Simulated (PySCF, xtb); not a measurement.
B(H)(Me)(vinyl) (C₃H₇B), SMILES C=CBC. The values are those of a single conformer.

Harmonic wavenumbers (cm⁻¹) from GFN2-xTB (xtb) at its own minimum, in rising order: 54, 92, 227, 389, 524, 628, 778, 832, 914, 933, 988, 1035, 1040, 1211, 1300, 1380, 1418, 1483, 1491, 1646, 2608, 2994, 3011, 3015, 3042, 3074, 3102.

### Question
What does PBE-D3(BJ)/def2-SVP in PySCF 2.14.0 give at its own minimum? (The exact figures need the calculation; the answer reports its results.)

### Answer
52, 106, 238, 460, 480, 635, 731, 884, 918, 965, 979, 1024, 1029, 1194, 1259, 1275, 1375, 1381, 1388, 1619, 2502, 2953, 3020, 3048, 3063, 3065, 3141. Paired by order, the mean absolute difference is 37 cm⁻¹ and the zero-point energies are 56.1 and 55.4 kcal/mol.
